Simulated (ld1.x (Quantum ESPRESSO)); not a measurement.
## plutonium (Pu): one change to a TM potential, before and after

plutonium (Pu), norm-conserving Troullier–Martins (Kleinman–Bylander form), made with ld1.x (Quantum ESPRESSO) 7.5 (LDA (PZ), scalar-relativistic). Core [Xe] 4f14 5d10 6s2, reference 5f6 6p6 6d0 7s2 7p0. Waves: 6p (bound): rc 2.55 bohr; 6d (bound, empty): rc 3.70 bohr; 5f (bound): rc 1.80 bohr; 7s (bound): rc 3.00 bohr. Local part: the s channel. Core correction: a·sin(br)/r model core, default radius (core density twice the valence density).

Change: wave 5f (bound): rc 1.80 bohr becomes 5f (bound): rc 1.10 bohr.

Cutoffs: the cutoffs (Ry, on a coarse ladder) from which the occupation-weighted sum of valence levels, in a spherical-Bessel basis at the reference potential, stays within 10 and 1 mRy of its value at 400 Ry; they do not see the model core or the augmentation charge, which bear on the density cutoff. Errors are all-electron minus pseudo energies relative to the spin-unpolarised reference configuration.

Question: Predict the effect on cutoff, ghosts and configuration errors.

Answer: The potential gets harder (100 Ry and 110 Ry → 160 Ry and 180 Ry); the number of tests with a reliable result goes from 9 to 5; of the 5 tests that both files solve, the error grows in 0 and shrinks in 1 by more than 15 % and 0.3 meV (median size 562.7 → 467.1 meV); neither file shows a bound ghost. A smaller radius makes the pseudo-wave follow the all-electron one further in, where it bends more sharply, so more plane waves are needed.

```csv
quantity,base,changed
"cutoff, loose",100 Ry,160 Ry
"cutoff, tight",110 Ry,180 Ry
loose cutoff by channel (10 mRy a level),"p 10 Ry, f 80 Ry, s 6 Ry","p 10 Ry, f 140 Ry, s 6 Ry"
bound ghosts,none,none
tests with a reliable result,9 of 9,5 of 9
"error for 5f6 6p6 6d0 7s0 7p0, meV [ΔE 18.56 eV]",-45,-46
"error for 5f5 6p6 6d0 7s0 7p0, meV [ΔE 40.46 eV]",-230,-253
"error for 5f6 6p6 6d0 7s0 7p2, meV [ΔE 6.53 eV]",-563,-563
"error for 5f4 6p6 6d0 7s0 7p0, meV [ΔE 76.36 eV]",-1138,-1304
"error for 5f6 6p6 6d0 7s2 7p0 (spin-polarised), meV [ΔE -4.05 eV]",+612,+467
s: phases at 4.01 bohr within 0.05 rad from the reference energy up to (Ry; the scan ends near 5),1.1,1.1
p: phases at 4.01 bohr within 0.05 rad from the reference energy up to (Ry; the scan ends near 5),-0.3,-0.3
d: phases at 4.01 bohr within 0.05 rad from the reference energy up to (Ry; the scan ends near 5),1.0,1.0
f: phases at 4.01 bohr within 0.05 rad from the reference energy up to (Ry; the scan ends near 5),0.4,0.4
```

Timing: of two timed runs behind this, the shorter took 3.6 s of wall time and the longer 5 s, on one thread (processor not recorded).
